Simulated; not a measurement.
A nudged elastic band was laid between two geometries of CH6B2ClFSi (12 atoms, charge 0, multiplicity 1).

Level of theory: RKS PBE-D4/STO-3G.

```yaml
movable_images: 5
climbing_image: yes
spring: 5.0 eV/Å²
optimiser: fire
start_path: through a guess of the saddle point
force_threshold: 0.05 eV/Å
iteration_limit: 60
end_points: relaxed
```

Initial state:

```xyz
12
Properties=species:S:1:pos:R:3
C 0.900 -1.795 -0.073
B 0.025 -0.753 -0.875
Cl -1.376 -1.401 -1.816
B 0.138 0.913 -0.758
F 0.771 1.692 -1.629
Si -0.760 1.714 0.846
H 0.497 -1.873 0.960
H 0.876 -2.812 -0.505
H 1.954 -1.472 0.026
H 0.165 1.708 1.974
H -1.923 0.934 1.246
H -1.190 3.091 0.639
```

Final state:

```xyz
12
Properties=species:S:1:pos:R:3
C 1.105 -1.680 -0.080
B -0.026 -0.836 -0.791
Cl -1.468 -1.746 -1.394
B -0.119 0.833 -0.844
F 0.242 1.579 -1.883
Si -0.822 1.704 0.822
H 0.807 -1.857 0.976
H 1.244 -2.677 -0.537
H 2.079 -1.158 -0.055
H -1.707 0.812 1.557
H -1.547 2.940 0.556
H 0.289 2.030 1.708
```

(1) What changes between the two ends?

(2) Give the energies along the band, and the barrier.

(3) What is the geometry of the highest image?

Results:

(1) No bond is made or broken. The dihedral F5–B4–Si6–H11 goes from 149 to 31°.

(2) The run converged. The highest image is number 3 of 0 to 6, 0.188 eV above the ends, which have the same energy within 2 meV. The order of the stationary point at the top wasn't checked. Another band between the same ends, with other settings, climbed to 0.00 eV only, so this may not be the lowest route. Limits of this set-up: minimal basis.

| image | path coordinate (Å) | energy (eV) | dihedral F5–B4–Si6–H11 (°) |
| --- | --- | --- | --- |
| 0 | 0.00 | 0.000 | 149 |
| 1 | 1.21 | 0.049 | 120 |
| 2 | 2.42 | 0.136 | 90 |
| 3 | 3.62 | 0.188 | 59 |
| 4 | 4.88 | 0.131 | 53 |
| 5 | 6.14 | 0.046 | 42 |
| 6 | 7.40 | 0.001 | 31 |

(3) 
```xyz
12
Properties=species:S:1:pos:R:3:forces:R:3
C 0.802 -1.612 0.079 0.01 -0.01 0.01
B 0.099 -0.812 -1.078 0.00 0.00 0.01
Cl -0.026 -1.599 -2.696 -0.01 0.03 0.00
B -0.567 0.754 -0.855 0.01 0.00 0.01
F -1.125 1.374 -1.891 0.01 0.00 0.02
Si -0.516 1.627 0.943 -0.01 0.00 0.01
H 0.078 -1.751 0.909 0.01 -0.03 0.01
H 1.208 -2.600 -0.200 0.00 -0.01 -0.03
H 1.621 -1.001 0.512 0.01 -0.02 0.00
H 0.110 0.750 1.920 -0.01 0.02 0.03
H -1.847 1.944 1.445 -0.02 0.01 -0.02
H 0.241 2.873 0.947 -0.01 0.00 -0.04
```

Time of the run: 7.5 min on 1 CPU thread of a shared host.
